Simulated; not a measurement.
Calculation: PBE0-D3(BJ)/def2-TZVP. In this run the bonds changed from the drawn structure O=C[Si][SiH3]. No frequencies were computed at this level; a stability line speaks of the orbitals, not of the geometry.

Input:
```yaml
crystal:
  periodic: [false, false, false]
  atoms:
    - { symbol: O, position_ang: [2.528494, -0.452471, -0.728243] }
    - { symbol: C, position_ang: [1.873999, -0.023383, 0.203161] }
    - { symbol: Si, position_ang: [0.411136, -0.946324, 0.98377] }
    - { symbol: Si, position_ang: [-1.360411, 0.001807, -0.145439] }
    - { symbol: H, position_ang: [2.202851, 0.923727, 0.698279] }
    - { symbol: H, position_ang: [-1.329785, 1.001404, -1.223011] }
    - { symbol: H, position_ang: [-2.188827, 0.615849, 0.90849] }
    - { symbol: H, position_ang: [-2.137457, -1.120608, -0.697007] }
basis:
  gaussian: { orbitals: def2-tzvp }
hamiltonian:
  xc: pbe0
  dispersion: d3bj
relax:
  max_steps: 150
```

Output:

```
[...]
relax step  11: F+E_penalty+E_count = -18893.47656878 eV  Δ(F+E_penalty+E_count) = +1.315e-1 eV  max|allowed force component| = 1.687e0 eV/Å  Δτ_max = 0.1912 Å  (39 SCF iters, rejected (line search))
these checks for a lower state are left out or cut short: starts, cluster_reference, orbital_swaps, neighbouring_geometries, increment
1043 factors; their error is unknown
mean field evaluation 96: about -18893.4625 eV, gradient 1.3e-4 eV
mean field -18893.46246878 eV, -694.3219392789 hartree, gradient 1.7e-5 eV, S^2 0.000000; 0 other end points of the search recorded, 0 dependent functions left out
reference -18893.46249994 eV, -694.3219404238 hartree; 23, 23 occupied and 137, 137 virtual orbitals, 1043 factors
relax step  12: F+E_penalty+E_count = -18893.63377876 eV  Δ(F+E_penalty+E_count) = -2.567e-2 eV  max|allowed force component| = 8.142e-1 eV/Å  Δτ_max = 0.0309 Å  (32 SCF iters, accepted)
these checks for a lower state are left out or cut short: starts, cluster_reference, orbital_swaps, neighbouring_geometries, increment
1043 factors; their error is unknown
mean field -18893.48037297 eV, -694.3225972456 hartree, gradient 1.8e-5 eV, S^2 0.000000; 0 other end points of the search recorded, 0 dependent functions left out
reference -18893.48040420 eV, -694.3225983933 hartree; 23, 23 occupied and 137, 137 virtual orbitals, 1043 factors
relax step  13: F+E_penalty+E_count = -18893.65019434 eV  Δ(F+E_penalty+E_count) = -1.642e-2 eV  max|allowed force component| = 3.958e-1 eV/Å  Δτ_max = 0.0535 Å  (32 SCF iters, accepted)
these checks for a lower state are left out or cut short: starts, cluster_reference, orbital_swaps, neighbouring_geometries, increment
1043 factors; their error is unknown
mean field -18893.48122508 eV, -694.3226285602 hartree, gradient 1.6e-5 eV, S^2 0.000000; 0 other end points of the search recorded, 0 dependent functions left out
reference -18893.48125626 eV, -694.3226297059 hartree; 23, 23 occupied and 137, 137 virtual orbitals, 1043 factors
relax step  14: F+E_penalty+E_count = -18893.65065566 eV  Δ(F+E_penalty+E_count) = -4.613e-4 eV  max|allowed force component| = 1.705e-1 eV/Å  Δτ_max = 0.0788 Å  (32 SCF iters, accepted)
these checks for a lower state are left out or cut short: starts, cluster_reference, orbital_swaps, neighbouring_geometries, increment
1043 factors; their error is unknown
mean field -18893.48641129 eV, -694.3228191500 hartree, gradient 1.6e-5 eV, S^2 0.000000; 0 other end points of the search recorded, 0 dependent functions left out
reference -18893.48644249 eV, -694.3228202963 hartree; 23, 23 occupied and 137, 137 virtual orbitals, 1043 factors
relax step  15: F+E_penalty+E_count = -18893.65569359 eV  Δ(F+E_penalty+E_count) = -5.038e-3 eV  max|allowed force component| = 8.102e-2 eV/Å  Δτ_max = 0.0375 Å  (33 SCF iters, accepted)
these checks for a lower state are left out or cut short: starts, cluster_reference, orbital_swaps, neighbouring_geometries, increment
1043 factors; their error is unknown
mean field -18893.48710980 eV, -694.3228448198 hartree, gradient 1.6e-5 eV, S^2 0.000000; 0 other end points of the search recorded, 0 dependent functions left out
reference -18893.48714099 eV, -694.3228459658 hartree; 23, 23 occupied and 137, 137 virtual orbitals, 1043 factors
relax step  16: F+E_penalty+E_count = -18893.65649018 eV  Δ(F+E_penalty+E_count) = -7.966e-4 eV  max|allowed force component| = 7.803e-2 eV/Å  Δτ_max = 0.0108 Å  (33 SCF iters, accepted)
these checks for a lower state are left out or cut short: starts, cluster_reference, orbital_swaps, neighbouring_geometries, increment
1043 factors; their error is unknown
mean field evaluation 128: about -18893.4113 eV, gradient 1.8e0 eV
mean field -18893.48768624 eV, -694.3228660036 hartree, gradient 1.5e-5 eV, S^2 0.000000; 0 other end points of the search recorded, 0 dependent functions left out
reference -18893.48771735 eV, -694.3228671468 hartree; 23, 23 occupied and 137, 137 virtual orbitals, 1043 factors
relax step  17: F+E_penalty+E_count = -18893.65716968 eV  Δ(F+E_penalty+E_count) = -6.795e-4 eV  max|allowed force component| = 9.718e-2 eV/Å  Δτ_max = 0.0305 Å  (32 SCF iters, accepted)
these checks for a lower state are left out or cut short: starts, cluster_reference, orbital_swaps, neighbouring_geometries, increment
1043 factors; their error is unknown
mean field -18893.48789360 eV, -694.3228736238 hartree, gradient 1.6e-5 eV, S^2 0.000000; 0 other end points of the search recorded, 0 dependent functions left out
reference -18893.48792466 eV, -694.3228747650 hartree; 23, 23 occupied and 137, 137 virtual orbitals, 1043 factors
relax step  18: F+E_penalty+E_count = -18893.65746719 eV  Δ(F+E_penalty+E_count) = -2.975e-4 eV  max|allowed force component| = 9.476e-2 eV/Å  Δτ_max = 0.0169 Å  (33 SCF iters, accepted)
these checks for a lower state are left out or cut short: starts, cluster_reference, orbital_swaps, neighbouring_geometries, increment
1043 factors; their error is unknown
mean field -18893.48799571 eV, -694.3228773764 hartree, gradient 1.6e-5 eV, S^2 0.000000; 0 other end points of the search recorded, 0 dependent functions left out
reference -18893.48802667 eV, -694.3228785139 hartree; 23, 23 occupied and 137, 137 virtual orbitals, 1043 factors
relax step  19: F+E_penalty+E_count = -18893.65771773 eV  Δ(F+E_penalty+E_count) = -2.505e-4 eV  max|allowed force component| = 7.921e-2 eV/Å  Δτ_max = 0.0254 Å  (33 SCF iters, accepted)
these checks for a lower state are left out or cut short: starts, cluster_reference, orbital_swaps, neighbouring_geometries, increment
1043 factors; their error is unknown
mean field -18893.48811224 eV, -694.3228816586 hartree, gradient 1.5e-5 eV, S^2 0.000000; 0 other end points of the search recorded, 0 dependent functions left out
reference -18893.48814302 eV, -694.3228827897 hartree; 23, 23 occupied and 137, 137 virtual orbitals, 1043 factors
relax step  20: F+E_penalty+E_count = -18893.65794622 eV  Δ(F+E_penalty+E_count) = -2.285e-4 eV  max|allowed force component| = 5.448e-2 eV/Å  Δτ_max = 0.0447 Å  (32 SCF iters, accepted)
these checks for a lower state are left out or cut short: starts, cluster_reference, orbital_swaps, neighbouring_geometries, increment
1043 factors; their error is unknown
mean field evaluation 160: about -18893.4885 eV, gradient 4.5e-3 eV
mean field -18893.48851865 eV, -694.3228965939 hartree, gradient 1.6e-5 eV, S^2 0.000000; 0 other end points of the search recorded, 0 dependent functions left out
reference -18893.48854945 eV, -694.3228977260 hartree; 23, 23 occupied and 137, 137 virtual orbitals, 1043 factors
relax step  21: F+E_penalty+E_count = -18893.65825256 eV  Δ(F+E_penalty+E_count) = -3.063e-4 eV  max|allowed force component| = 4.084e-2 eV/Å  Δτ_max = 0.0088 Å  (34 SCF iters, accepted)
these checks for a lower state are left out or cut short: starts, cluster_reference, orbital_swaps, neighbouring_geometries, increment
1043 factors; their error is unknown
mean field -18893.48893008 eV, -694.3229117135 hartree, gradient 1.6e-5 eV, S^2 0.000000; 0 other end points of the search recorded, 0 dependent functions left out
reference -18893.48896087 eV, -694.3229128451 hartree; 23, 23 occupied and 137, 137 virtual orbitals, 1043 factors
relax step  22: F+E_penalty+E_count = -18893.65851449 eV  Δ(F+E_penalty+E_count) = -2.619e-4 eV  max|allowed force component| = 2.658e-2 eV/Å  Δτ_max = 0.0148 Å  (34 SCF iters, accepted)
these checks for a lower state are left out or cut short: starts, cluster_reference, orbital_swaps, neighbouring_geometries, increment
1043 factors; their error is unknown
mean field -18893.48913633 eV, -694.3229192933 hartree, gradient 1.6e-5 eV, S^2 0.000000; 0 other end points of the search recorded, 0 dependent functions left out
reference -18893.48916706 eV, -694.3229204225 hartree; 23, 23 occupied and 137, 137 virtual orbitals, 1043 factors
relax step  23: F+E_penalty+E_count = -18893.65872263 eV  Δ(F+E_penalty+E_count) = -2.081e-4 eV  max|allowed force component| = 2.706e-2 eV/Å  Δτ_max = 0.0163 Å  (33 SCF iters, accepted)
these checks for a lower state are left out or cut short: starts, cluster_reference, orbital_swaps, neighbouring_geometries, increment
1043 factors; their error is unknown
mean field -18893.48914784 eV, -694.3229197163 hartree, gradient 1.6e-5 eV, S^2 0.000000; 0 other end points of the search recorded, 0 dependent functions left out
reference -18893.48917844 eV, -694.3229208406 hartree; 23, 23 occupied and 137, 137 virtual orbitals, 1043 factors
relax step  24: F+E_penalty+E_count = -18893.65883310 eV  Δ(F+E_penalty+E_count) = -1.105e-4 eV  max|allowed force component| = 5.223e-2 eV/Å  Δτ_max = 0.0396 Å  (32 SCF iters, accepted)
these checks for a lower state are left out or cut short: starts, cluster_reference, orbital_swaps, neighbouring_geometries, increment
1043 factors; their error is unknown
mean field -18893.48924218 eV, -694.3229231830 hartree, gradient 1.6e-5 eV, S^2 0.000000; 0 other end points of the search recorded, 0 dependent functions left out
reference -18893.48927278 eV, -694.3229243078 hartree; 23, 23 occupied and 137, 137 virtual orbitals, 1043 factors
relax step  25: F+E_penalty+E_count = -18893.65889070 eV  Δ(F+E_penalty+E_count) = -5.761e-5 eV  max|allowed force component| = 4.574e-2 eV/Å  Δτ_max = 0.0039 Å  (34 SCF iters, accepted)
these checks for a lower state are left out or cut short: starts, cluster_reference, orbital_swaps, neighbouring_geometries, increment
1043 factors; their error is unknown
mean field evaluation 192: about -18893.4213 eV, gradient 4.1e-4 eV
mean field -18893.48923228 eV, -694.3229228194 hartree, gradient 1.6e-5 eV, S^2 0.000000; 0 other end points of the search recorded, 0 dependent functions left out
reference -18893.48926288 eV, -694.3229239437 hartree; 23, 23 occupied and 137, 137 virtual orbitals, 1043 factors
relax step  26: F+E_penalty+E_count = -18893.65888948 eV  Δ(F+E_penalty+E_count) = +1.229e-6 eV  max|allowed force component| = 3.665e-2 eV/Å  Δτ_max = 0.0055 Å  (34 SCF iters, rejected (line search))
these checks for a lower state are left out or cut short: starts, cluster_reference, orbital_swaps, neighbouring_geometries, increment
1043 factors; their error is unknown
mean field -18893.48927624 eV, -694.3229244350 hartree, gradient 1.6e-5 eV, S^2 0.000000; 0 other end points of the search recorded, 0 dependent functions left out
reference -18893.48930684 eV, -694.3229255594 hartree; 23, 23 occupied and 137, 137 virtual orbitals, 1043 factors
relax step  27: F+E_penalty+E_count = -18893.65892898 eV  Δ(F+E_penalty+E_count) = -3.828e-5 eV  max|allowed force component| = 1.447e-2 eV/Å  Δτ_max = 0.0028 Å  (34 SCF iters, accepted)
these checks for a lower state are left out or cut short: starts, cluster_reference, orbital_swaps, neighbouring_geometries, increment
1043 factors; their error is unknown
mean field -18893.48925920 eV, -694.3229238085 hartree, gradient 1.6e-5 eV, S^2 0.000000; 0 other end points of the search recorded, 0 dependent functions left out
reference -18893.48928977 eV, -694.3229249319 hartree; 23, 23 occupied and 137, 137 virtual orbitals, 1043 factors
relax step  28: F+E_penalty+E_count = -18893.65894486 eV  Δ(F+E_penalty+E_count) = -1.588e-5 eV  max|allowed force component| = 1.038e-2 eV/Å  Δτ_max = 0.0122 Å  (34 SCF iters, accepted)
these checks for a lower state are left out or cut short: starts, cluster_reference, orbital_swaps, neighbouring_geometries, increment
1043 factors; their error is unknown
mean field -18893.48928187 eV, -694.3229246417 hartree, gradient 1.6e-5 eV, S^2 0.000000; 0 other end points of the search recorded, 0 dependent functions left out
reference -18893.48931244 eV, -694.3229257652 hartree; 23, 23 occupied and 137, 137 virtual orbitals, 1043 factors
relax step  29: F+E_penalty+E_count = -18893.65894688 eV  Δ(F+E_penalty+E_count) = -2.013e-6 eV  max|allowed force component| = 1.168e-2 eV/Å  Δτ_max = 0.0043 Å  (34 SCF iters, accepted)
these checks for a lower state are left out or cut short: starts, cluster_reference, orbital_swaps, neighbouring_geometries, increment
1043 factors; their error is unknown
mean field evaluation 224: about -18893.4893 eV, gradient 1.6e-5 eV
mean field -18893.48928460 eV, -694.3229247422 hartree, gradient 1.6e-5 eV, S^2 0.000000; 0 other end points of the search recorded, 0 dependent functions left out
reference -18893.48931518 eV, -694.3229258658 hartree; 23, 23 occupied and 137, 137 virtual orbitals, 1043 factors
relax step  30: F+E_penalty+E_count = -18893.65895132 eV  Δ(F+E_penalty+E_count) = -4.441e-6 eV  max|allowed force component| = 5.107e-3 eV/Å  Δτ_max = 0.0018 Å  (34 SCF iters, accepted)
1043 factors; their error is unknown
mean field -18893.48928460 eV, -694.3229247422 hartree, gradient 1.6e-5 eV, S^2 0.000000; 1 other end points of the search recorded, 0 dependent functions left out
reference -18893.48931518 eV, -694.3229258658 hartree; 23, 23 occupied and 137, 137 virtual orbitals, 1043 factors
Total energy: -18893.65898189 eV, -694.3291610025 hartree
Atom 0 at     1.995346    -0.567993    -0.561747 Å, force     0.000808     0.002202    -0.000535 eV/Å
Atom 1 at     1.693805     0.187986     0.373418 Å, force    -0.002359    -0.005107    -0.000844 eV/Å
Atom 2 at     0.580564    -1.191296     0.884974 Å, force     0.001063     0.001372     0.001973 eV/Å
Atom 3 at    -1.277612    -0.082750    -0.154999 Å, force    -0.000158     0.000940    -0.001279 eV/Å
Atom 4 at     2.157759     1.179873     0.474421 Å, force     0.000464     0.001079     0.000390 eV/Å
Atom 5 at    -0.920627     0.952798    -1.165901 Å, force    -0.000504    -0.000409     0.000390 eV/Å
Atom 6 at    -2.031974     0.581931     0.950085 Å, force     0.000585    -0.000411    -0.000350 eV/Å
Atom 7 at    -2.197261    -1.060548    -0.800251 Å, force     0.000101     0.000333     0.000257 eV/Å
Dipole moment:     0.090554     0.303243     0.174837 e Å
```

Cost: around 2.3 core-minutes (rough).
